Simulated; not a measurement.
Question: These are the eigenvalues of the occupied orbitals of an atom or ion with whole-number occupations (hartree). Calculated with a radial shooting solver on a logarithmic mesh with Libxc functionals: scalar-relativistic Kohn-Sham, PBE, spin-polarised, spherical densities, finite nucleus; Fermi nuclear charge, rms radius of each element as measured or else 0.836 A^(1/3) + 0.57 fm.

1s down: -5294.998
1s up: -5294.998
2s up: -1067.625
2s down: -1067.623
2p up: -869.1342
2p down: -869.1322
3s up: -316.1286
3s down: -316.0759
3p up: -261.9506
3p down: -261.8927
3d up: -221.0635
3d down: -221.0181
4s up: -121.3856
4s down: -121.3075
4p up: -103.3511
4p down: -103.2798
4d up: -87.54146
4d down: -87.47104
4f up: -71.94146
4f down: -71.85915

Which element is it, and in what charge state? The configuration may be excited. Open shells, if any, are filled with parallel spins first.

Answer: Z = 100, fermium, charge +41: Fm41+ in [Kr] 4d10 4f13. The list shows which subshells hold electrons but not how many an open one holds; the 1s level, -5295 hartree, gives Z - s = 102.9 by -(Z - s)^2/2, which with screening and relativity narrows Z to a few neighbours, and the depths of the outer levels then fix element, charge and occupations together.

The calculation behind this took 0.22 s of wall time on one thread (processor not recorded).
